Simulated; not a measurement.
Total energies of SnHEt3 (C6H16Sn) from the program at PBE0-D4/def2-TZVP, gas phase (1 Eh = 27.2114 eV = 2625.5 kJ/mol). The reference geometry is relaxed at r2SCAN-D4/def2-SVP.

Cartesian coordinates in Å:
```
Sn 0.002 -0.073 -0.348
H 0.014 -0.418 -2.046
C 0.667 1.978 -0.048
C -0.203 3.011 -0.760
H 1.714 2.041 -0.390
H 0.684 2.158 1.041
H 0.159 4.040 -0.591
H -0.220 2.850 -1.851
H -1.249 2.978 -0.412
C 1.354 -1.454 0.654
C 2.794 -1.367 0.154
H 0.949 -2.472 0.519
H 1.297 -1.237 1.735
H 3.455 -2.078 0.679
H 2.867 -1.593 -0.923
H 3.220 -0.361 0.302
C -2.026 -0.326 0.400
C -2.589 -1.727 0.170
H -2.657 0.438 -0.085
H -2.009 -0.078 1.476
H -3.618 -1.825 0.558
H -2.623 -1.983 -0.902
H -1.982 -2.501 0.668
```

```csv
state,geometry,energy (Eh)
charge 0 singlet,reference,-452.36014
charge 1 doublet,reference,-452.03517
charge 1 doublet,relaxed at r2SCAN-D4/def2-SVP,-452.06080
free Sn atom (triplet),–,-214.25870
free H atom (doublet),–,-0.50104
free C atom (triplet),–,-37.80537
```

In the def2 sets Sn takes a core potential; there is no spin–orbit coupling.

Q: Work out the vertical ionisation energy to the doublet.

A: E(charge 1 doublet) − E(charge 0 singlet) = -452.03517 − (-452.36014) = 0.32497 Eh = 8.84 eV. For comparison, −ε of the highest occupied level is 7.16 eV at this level, 1.68 eV less.

Q: How much does the charge 1 doublet relax, and what is the adiabatic ionisation energy?

A: Relaxation: -452.03517 − (-452.06080) = 0.02563 Eh = 0.70 eV. Adiabatic ionisation energy: 0.29934 Eh = 8.15 eV, without zero-point energy. 

Q: What is the binding energy per atom against free atoms?

A: Atoms: 1 × (-214.25870) + 16 × (-0.50104) + 6 × (-37.80537) = -449.10756 Eh. Binding: -449.10756 − (-452.36014) = 3.25258 Eh = 88.51 eV, or 3.85 eV for each of 23 atoms (no zero-point energy, no counterpoise term).

Cost: 3 timed runs behind this (PBE0-D4/def2-TZVP single point; inputs of 23 atoms) took 3.4 to 7 s of wall time each, on one NVIDIA H100 GPU, with 2 threads of AMD EPYC 7R13. Launch command: `dft run in.yaml --threads 2 --pin off --events-out ev --progress --plain --max-ram 32768MiB --backend cuda --devices 0, --max-vram 18GiB`. The hosts and some GPUs were shared, so the times are rough. The program was a development build.
